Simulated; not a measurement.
Reactions of C$_{2}$H$_{7}$InO, SMILES `C[CH2][InH][OH]`.

Calculated with an electronic-structure code (gas phase, PBE0-D4/def2-TZVP geometries, no zero-point term in ΔE). CCSD(T)/CBS is the MP2 limit (def2-TZVPP, def2-QZVPP) plus CCSD(T) − MP2 in def2-TZVPP, frozen cores. This one scheme is used for every species, atoms too. Functionals use def2-TZVPP. No spin–orbit coupling; open shells (•) take unrestricted orbitals. Spin–orbit coupling would lower the free atoms: a little for C, Cl, O; strongly for In. Elements past krypton have def2 core potentials. For In, Sn outer-core shells are correlated without core-valence functions, so the limit isn't a true one: a few kJ/mol of doubt a bond, and 10 to 20 or more in all where bonds break to atoms. One conformer a species, not always the lowest.

```tsv
reaction	CCSD(T)/CBS(def2) (kcal/mol)
`C[CH2][InH][OH]` + H• → `C[CH2][In][OH]`• + H₂	?
`C[CH2][InH][OH]` → 2 C• + 7 H• + In• + O•	898.7
`C[CH2][InH][OH]` + H₂ → `[OH][InH2]` + `CC`	-10.4
`C[CH2][InH][OH]` + `[OH][SnH2][F]` → `[OH][InH][OH]` + `C[CH2][SnH2][F]`	?
`C[CH2][InH][OH]` + H₂O → `[OH][InH][OH]` + `CC`	-14.4
`C[CH2][InH][OH]` → `C[O][InH][CH3]`	?
`C[CH2][InH][OH]` + `C#CF` → `CCC#CF` + `[OH][InH2]`	-0.2
`C[CH2][InH][OH]` + NH₃ → `C[CH2][InH][NH2]` + H₂O	4.4
`C[CH2][InH][OH]` + Cl• → `C[CH2][In][OH]`• + HCl	-36.2
`C[CH2][InH][OH]` + HCl → `[OH][InH][Cl]` + `CC`	-36.4
```

(1) Fill in the missing values. (An estimate is asked.)

Largest T1 diagnostic: 0.018, for `C[CH2][In][OH]`•.

Answers

(1) Computed: `C[CH2][InH][OH]` + H• → `C[CH2][In][OH]`• + H₂: -38.6 kcal/mol; `C[CH2][InH][OH]` + `[OH][SnH2][F]` → `[OH][InH][OH]` + `C[CH2][SnH2][F]`: -4.7 kcal/mol; `C[CH2][InH][OH]` → `C[O][InH][CH3]`: +11.2 kcal/mol.

Wall times of runs on species here (2 to 12 atoms): PBE0-D4/def2-TZVPP single point (16 runs), 0.05 to 6.5 s each; PBE0-D4/def2-TZVP vibrational analysis (16 runs), 0.15 s to 3.1 min each. They ran on 2 to 4 threads of various AMD EPYC, Arm Neoverse and Intel Xeon processors (where recorded). Some hosts were shared, and the program was a development build.
